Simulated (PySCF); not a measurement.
Level of theory: B3LYP-D3(BJ)/def2-TZVP // B3LYP-D3(BJ)/def2-SVP run with PySCF. Gas-phase values, no solvent. One relaxed conformer stands for a flexible species; it need not be the lowest. B3LYP has the VWN-RPA correlation part, as in Gaussian. Excitations are Tamm–Dancoff values on a coarser integration grid. The basis has no diffuse functions, so Rydberg states are missing or too high.

Reference species: [B(Cl)3(NH3)] (neutral, multiplicity 1).

```
Item                     Result
----------------------  -------
S1–T1 gap (TDA)         0.03 eV
S1 oscillator strength    0.000
T1 excitation (TDA)     6.22 eV
```

After one change: the S1–T1 gap (TDA) is nearly the same; the S1 oscillator strength is nearly the same; the T1 excitation (TDA) falls by 2.39 eV.

What was changed between the two runs? The new species is one of these.
A. [B(Cl)3(O(CH3)2)]
B. [B(Cl)3(H2O)]
C. [B(Cl)3(pyridine)]
D. [B(Cl)3(CH3CN)]

C, [B(Cl)3(pyridine)]
